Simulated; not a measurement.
Exchange energies: the exact (Fock) value of the Kohn-Sham orbitals and density-functional approximations, in hartree. Species: Th4+ [Rn]; Ac29+ [Kr] 4d10 4f14. Method: non-relativistic Kohn-Sham, r2SCAN, spin-polarised, spherical densities, point nucleus; meta-GGA in the generalised Kohn-Sham scheme; computed with a radial shooting solver on a logarithmic mesh with Libxc functionals. Every spin shell is full or empty, so the densities are truly spherical. Functionals are evaluated on that one density, not self-consistently.

functional,Th4+,Ac29+
exact,-414.765,-380.811
LDA,-399.53,-365.47
B88,-414.80,-380.42
revPBE,-413.47,-379.30
OPTX,-422.92,-387.90
AM05,-400.27,-366.51
APBE,-415.47,-381.04
revTPSS,-410.85,-376.82
MS2,-411.80,-377.62

Cost: of two timed runs behind this, the shorter needed 0.23 s of wall time and the longer 0.29 s, on one thread (processor not recorded).
